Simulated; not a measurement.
Input (B97M-V/def2-TZVPD):

Input:
```yaml
crystal:
  periodic: [false, false, false]
  atoms:
    - {symbol: Hg, position_ang: [0.00000000, 0.00000000, 0.00000000]}
    - {symbol: I, position_ang: [0.00000000, 0.00000000, 3.03933217]}
    - {symbol: I, position_ang: [-0.00000000, -0.00000000, -3.03933217]}
basis:
  gaussian:
    orbitals: def2-TZVPD
hamiltonian:
  xc: {name: B97M-V}
total_charge: -1
magnetization: {spin_polarized: true, initial_magnetization: 1}
output: {forces: true}
```

End of the output:

```
WARN dft: RAYON_NUM_THREADS=1 ignored (pool sized by the plan → 1); use --threads N
Functional definition: B97M-V
integrals: 0.11 GiB planned
1218 factors; their error is unknown
mean field: 1.01 GiB planned
mean field evaluation 1: about -20381.4552 eV, gradient 1.1e1 eV
mean field evaluation 2: about -20380.3781 eV, gradient 2.0e1 eV
mean field evaluation 4: about -20382.1796 eV, gradient 6.4e-1 eV
mean field evaluation 8: about -20382.1651 eV, gradient 1.7e-2 eV
mean field evaluation 16: about -20382.1651 eV, gradient 1.3e-5 eV
mean field -20382.16507761 eV, -749.0307510744 hartree, gradient 1.3e-5 eV, S^2 0.753844; 0 other end points of the search recorded, 0 dependent functions left out
the calculation of the forces begins
reference -20382.16516942 eV, -749.0307544484 hartree; 36, 35 occupied and 128, 129 virtual orbitals, 1218 factors
Total energy: -20382.16516942 eV, -749.0307544484 hartree
Atom 0 at     0.000000     0.000000     0.000000 Å, force     0.000000     0.000000    -0.000000 eV/Å
Atom 1 at     0.000000     0.000000     3.039332 Å, force    -0.000000     0.000000     0.026619 eV/Å
Atom 2 at    -0.000000    -0.000000    -3.039332 Å, force    -0.000000    -0.000000    -0.026619 eV/Å
Dipole moment:     0.000000     0.000000     0.000000 e Å
```
